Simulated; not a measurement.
Input (B2GP-PLYP/def2-TZVPD):

Input:
```yaml
crystal:
  periodic: [false, false, false]
  atoms:
    - {symbol: F, position_ang: [-0.09768840, 1.54178301, -0.47024977]}
    - {symbol: C, position_ang: [-0.05232106, 0.63237285, 0.54410165]}
    - {symbol: Cl, position_ang: [1.58947801, -0.41334469, 0.05430423]}
    - {symbol: Cl, position_ang: [-1.51929437, -0.62608379, 0.00261565]}
basis:
  gaussian:
    orbitals: def2-TZVPD
hamiltonian:
  xc: {name: B2GP-PLYP}
total_charge: -1
magnetization: {spin_polarized: false}
correlation: {electrons: outside_noble_gas}
```

End of the output:

```
integrals: 0.22 GiB planned
1035 factors; integrals over basis functions are off by at most 9.0e-4 eV
mean field: 0.72 GiB planned
mean field evaluation 1: about -28777.5425 eV, gradient 2.9e1 eV
mean field evaluation 2: about -28777.6437 eV, gradient 2.9e1 eV
mean field evaluation 4: about -28779.8240 eV, gradient 2.7e0 eV
mean field evaluation 8: about -28779.8643 eV, gradient 5.2e-1 eV
mean field evaluation 16: about -28779.8665 eV, gradient 3.2e-4 eV
mean field -28779.86651347 eV, -1057.6405866758 hartree, gradient 8.5e-6 eV, S^2 0.000000; 0 other end points of the search recorded, 0 dependent functions left out
12 core orbitals not correlated
reference -28779.86662749 eV, -1057.6405908661 hartree; 13, 13 occupied and 144, 144 virtual orbitals, 1035 factors
second order -25.24646919 eV of doubles, -0.00000000 eV of singles
Total energy: -28788.95535640 eV, -1057.9745954930 hartree
```
